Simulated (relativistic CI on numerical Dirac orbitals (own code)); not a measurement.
# Level scheme of Fl³⁺

Computed by Dirac-Coulomb-Breit CI, separate exchange-only KLI orbitals for each configuration, model QED (radiative potential, 1s self-energy scaled to tabulated hydrogen-like ionisation energies up to Z = 110 and extrapolated), valence Slater integrals scaled by 0.85, P86 correlation energy added to each configuration (own radial code, finite nucleus).

Configurations in the expansion (outside the closed core [Rn] 5f14): 6d10.7s, 6d9.7s2, 6d10.7p, 6d10.7d, 6d9.7s.7p, 6d9.7s.6f, 6d10.7f, 6d10.8s, 6d10.8p, 6d10.6f, 6d9.7s.8s, 6d9.7s.7d, 6d9.7s.8p, 6d10.9s, 6d10.8d, 6d10.9p, 6d10.5g, 6d9.7s.9s, 6d10.10s, 6d10.9d, 6d9.7s.8d, 6d10.8f, 6d9.7s.9p, 6d9.7s.5g. Double excitations out of closed p, d and f shells are left out; levels of such configurations are missing from the list, as are those of other unlisted configurations, and high levels can miss mixing partners.

The lowest level is 6d10.7s 2S_1/2, with 100 % of that term; Hund's rules for 6d10.7s give 2S with J = 1/2, in agreement.

```tsv
No.	Configuration	Term	J	E (eV)	%	Next component (%)	Landé g
1	6d10.7s	2S	1/2	0.0000	100		2.003
2	6d9.7s2	2D	5/2	2.8682	100		1.200
3	6d9.7s2	2D	3/2	6.8875	100		0.799
4	6d10.7p	2P°	1/2	10.3132	96	2 6d9.7s.7p 2P°	0.661
5	6d9.7s.7p	4P°	5/2	11.2798	47	29 4D°	1.397
6	6d9.7s.7p	4F°	7/2	12.5103	44	31 2F°	1.253
7	6d9.7s.7p	2F°	5/2	12.8746	41	29 4F°	1.075
8	6d9.7s.7p	4D°	3/2	12.9916	28	25 2P°	1.188
9	6d9.7s.7p	4F°	3/2	15.5553	75	16 2D°	0.541
10	6d9.7s.7p	2F°	5/2	17.0312	46	31 4F°	1.000
11	6d10.7p	2P°	3/2	17.3008	44	23 6d9.7s.7p 2P°	1.233
12	6d9.7s.7p	4D°	1/2	17.5270	64	18 2P°	0.526
13	6d10.7p	2P°	3/2	17.7453	45	20 6d9.7s.7p 4P°	1.323
14	6d9.7s.7p	4F°	9/2	18.7700	100		1.334
15	6d9.7s.7p	2D°	5/2	19.6604	43	29 4P°	1.342
16	6d9.7s.7p	4D°	7/2	19.6790	69	21 2F°	1.348
17	6d9.7s.7p	2P°	3/2	20.0135	37	28 2D°	1.286
18	6d9.7s.7p	2P°	1/2	20.4137	81	17 4P°	1.009
19	6d9.7s.7p	2F°	7/2	21.2292	76	21 4F°	1.167
20	6d9.7s.7p	2P°	3/2	21.4347	69	18 2D°	1.225
21	6d9.7s.7p	2D°	5/2	21.7359	66	18 2F°	1.156
22	6d9.7s.7p	4P°	1/2	22.9054	67	20 4D°	1.884
23	6d9.7s.7p	4D°	3/2	23.5202	45	24 4P°	1.247
24	6d9.7s.7p	4D°	5/2	23.8413	29	24 2D°	1.154
25	6d9.7s.7p	2F°	7/2	23.9194	69	25 4F°	1.183
26	6d9.7s.7p	2P°	1/2	25.4080	84	14 4D°	0.585
27	6d9.7s.7p	2F°	5/2	25.5190	62	28 2D°	0.987
28	6d10.8s	2S	1/2	25.8279	99	1 6d9.7s.7d 2S	2.001
29	6d9.7s.7p	2D°	3/2	25.9601	75	15 2P°	0.889
30	6d10.7d	2D	3/2	27.2910	98	1 6d9.7s.8s 2D	0.800
31	6d10.7d	2D	5/2	27.7616	97	2 6d9.7s.8s 2D	1.202
32	6d9.7s.8s	4D	7/2	28.2625	99	1 6d9.7s.7d 4D	1.429
33	6d9.7s.8s	2D	5/2	28.6165	52	47 4D	1.281
34	6d10.8p	2P°	1/2	28.9154	99	1 6d9.7s.6f 2P°	0.666
35	6d9.7s.8s	2D	3/2	29.2564	66	31 4D	0.933
36	6d9.7s.8s	2D	5/2	29.4986	75	21 4D	1.238
37	6d9.7s.7d	4S	3/2	29.6427	50	41 4P	1.815
38	6d9.7s.7d	2G	9/2	29.9996	47	45 4G	1.155
39	6d9.7s.7d	4D	5/2	30.0338	44	38 4P	1.405
40	6d9.7s.7d	4F	7/2	30.1680	39	26 4D	1.216
41	6d10.6f	2F°	7/2	30.2792	96	2 6d9.7s.6f 2F°	1.143
42	6d9.7s.7d	4G	11/2	30.3360	100		1.273
43	6d10.6f	2F°	5/2	30.3813	97	1 6d9.7s.6f 2F°	0.858
44	6d9.7s.7d	2P	3/2	30.4625	46	22 4D	1.302
45	6d9.7s.7d	4D	7/2	30.6177	45	22 2G	1.191
46	6d9.7s.7d	4P	1/2	30.6628	35	22 2S	1.509
47	6d9.7s.7d	4F	9/2	30.6825	69	27 2G	1.266
48	6d9.7s.7d	2D	5/2	30.6844	38	27 4P	1.211
49	6d9.7s.7d	2P	1/2	30.7458	52	35 2S	1.095
50	6d9.7s.7d	2F	7/2	30.8865	45	34 2G	1.052
51	6d9.7s.7d	2P	3/2	30.9461	46	24 2D	1.110
52	6d10.8p	2P°	3/2	30.9470	96	2 6d9.7s.6f 2P°	1.332
53	6d9.7s.7d	2D	5/2	31.0873	41	32 2F	0.998
54	6d9.7s.7d	2G	9/2	31.3322	57	27 4G	1.163
55	6d9.7s.7d	2D	3/2	31.3876	49	20 2P	1.023
56	6d9.7s.7d	2D	5/2	31.4837	34	31 2F	1.153
57	6d9.7s.8p	4P°	5/2	31.5640	54	29 4D°	1.456
58	6d9.7s.7d	2F	7/2	31.5738	48	23 4F	1.150
59	6d9.7s.8p	2F°	7/2	31.7038	39	38 4F°	1.244
60	6d9.7s.7d	4P	1/2	31.8606	36	28 2S	1.723
61	6d9.7s.6f	4P°	1/2	32.1066	94	6 4D°	2.511
62	6d9.7s.6f	4P°	3/2	32.2932	72	22 4D°	1.581
63	6d9.7s.6f	4H°	13/2	32.4475	100		1.231
64	6d9.7s.8p	2F°	5/2	32.4776	44	34 4F°	1.010
65	6d9.7s.8s	4D	1/2	32.4988	97	2 6d9.7s.7d 2P	0.019
66	6d9.7s.8p	2P°	3/2	32.5183	30	26 4D°	1.211
67	6d9.7s.6f	4D°	5/2	32.5729	43	42 4P°	1.433
68	6d9.7s.8s	4D	3/2	32.6926	62	36 2D	1.057
69	6d9.7s.6f	4H°	11/2	32.7613	67	20 2H°	1.144
70	6d9.7s.6f	4F°	7/2	32.8618	47	45 4D°	1.305
```

Energies count from the lowest computed level; ° marks odd parity.

The mean weight of the leading LS term, summed over parents, in these 70 levels is 64 %, and that of the leading jj configuration (from the same eigenvectors) 91 %, so jj coupling describes them better and the LS labels are nominal.

For a near-neutral ion this model can misplace configurations by up to about 10,000 cm⁻¹ (more where the count of f electrons changes) and terms by 10 to 25 % of their spread. Rates follow the energies as ν³ (E1, M1) or ν⁵ (E2), so they and the lifetimes can be off by large factors. The fine structure of a lone outer electron comes out too small, for d and f at times inverted, and misplaced configurations move strength between like terms.

LS names give the leading component of a level, which can be under half, so a name can repeat, a term be missing and a line seem to break the LS rules.

The run behind this took 4.5 s of wall time on one thread of Arm Neoverse V1. The host was shared with other jobs.
